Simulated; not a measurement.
Input:

Input:
```yaml
crystal:
  periodic: [false, false, false]
  atoms:
    - {symbol: Cd, position_ang: [-0.00000000, -0.00000000, -1.07497705]}
    - {symbol: Br, position_ang: [0.00000000, 0.00000000, 1.47425425]}
basis:
  gaussian:
    orbitals: def2-TZVP
hamiltonian:
  xc: {name: wB97X-V}
magnetization: {spin_polarized: true, initial_magnetization: 1}
relax: {f_tol: 0.003, max_steps: 100}
```

Q: Predict the final energy.

A: -2741.68139 Eh (wB97X-V/def2-TZVP). The basis has 88 functions.

The spin state was set by rule; other spins were not relaxed.
